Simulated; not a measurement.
Values are calculated unless marked as measured or tabulated.
All-electron atom: a nucleus of charge 90.7 with 88 electrons in [Rn] 5f1 6d1. Level of theory: scalar-relativistic Kohn-Sham, r2SCAN, spin-polarised, spherical densities, finite nucleus; open shells are filled with parallel spins first (spin-orbit coupling, left out, can overturn this in heavy ions); meta-GGA in the generalised Kohn-Sham scheme; Fermi nuclear charge, rms radius 5.7848 fm (a radial shooting solver on a logarithmic mesh with Libxc functionals).

Normalised radial functions P(r) = r R(r), r in bohr:

r,5f up,6d down
0.000555,0.0000,0.0000
0.0007522,0.0000,0.0000
0.001019,0.0000,0.0000
0.001382,0.0000,0.0000
0.001888,0.0000,0.0000
0.002558,0.0000,0.0001
0.003467,0.0000,0.0002
0.004699,0.0000,0.0005
0.006368,0.0000,0.0011
0.00863,0.0001,0.0024
0.01179,0.0002,0.0052
0.01598,0.0006,0.0109
0.02166,0.0016,0.0219
0.02935,0.0045,0.0418
0.03978,0.0119,0.0737
0.05391,0.0295,0.1159
0.07365,0.0689,0.1548
0.09981,0.1410,0.1540
0.1353,0.2498,0.0742
0.1833,0.3670,-0.0822
0.2485,0.4171,-0.2167
0.3367,0.3027,-0.1764
0.4564,-0.0110,0.0716
0.6234,-0.4403,0.3299
0.8449,-0.7679,0.2986
1.145,-0.8661,-0.0617
1.552,-0.7477,-0.5021
2.103,-0.5159,-0.7202
2.851,-0.2791,-0.6098
3.894,-0.1074,-0.3421
5.278,-0.0272,-0.1272
7.153,-0.0037,-0.0266

5f up: eigenvalue -23.163 eV, 1 radial node at r = 0.452 bohr, <r> = 1.48 bohr, 90 % of the charge inside 2.37 bohr. 6d down (empty): eigenvalue -18.689 eV, 3 radial nodes at r = 0.158, 0.424, 1.10 bohr, <r> = 2.55 bohr, 90 % of the charge inside 3.76 bohr.

Run time: the run behind this took 0.27 s of wall time on one thread (processor not recorded).
